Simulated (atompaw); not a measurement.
**Os (Z = 76): PAW (atompaw) pseudisation with LDA (PW92), scalar-relativistic reference atom.**

```
Element                 : Os
Generator               : atompaw 4.2.0.5
Type                    : PAW
Functional              : LDA (PW92)
Relativity              : scalar-relativistic
Frozen core             : [Kr] 4d10 4f14 5s2
Valence charge          : 14
Reference configuration : 5p6 5d6 6s0 6p0 (charge +2)
Partial waves           : 6s (bound, empty): rc 1.80 bohr; 6s channel at -0.05 Ry: rc 1.80 bohr; 5p (bound): rc 1.80 bohr; 6p (bound, empty): rc 1.80 bohr; 5d (bound): rc 1.80 bohr; 5d channel at -1.15 Ry: rc 1.80 bohr
Local potential         : troulliermartins scheme with l = 3 at 0 Ry, radius 1.50 bohr
Core correction         : smooth core density matched at 1.20 bohr
Augmentation charge     : sinc compensation charge, radius 1.45 bohr; PAW radius 1.80 bohr; waves and projectors: custom rrkj gramschmidtortho
```

All-electron outer shells of the reference configuration (LDA (PW92), scalar-relativistic, ld1.x):

| shell | level (eV) | outermost node (bohr) | outermost maximum (bohr) |
| --- | --- | --- | --- |
| 4f | -69.57 | – | 0.40 |
| 5p | -68.33 | 0.55 | 1.03 |
| 5d | -23.23 | 0.60 | 1.34 |
| 6s | -21.17 | 1.20 | 2.33 |
| 6p | -13.93 | 1.41 | 2.88 |

Problem. Is a potential produced?

Solution. No. atompaw 4.2.0.5 stopped with "atompaw: The overlap operator has at least one negative eigenvalue!": the overlap operator built from these waves and projectors is not positive definite.

The atompaw run behind this lasted 14 s of wall time on one thread (processor not recorded).
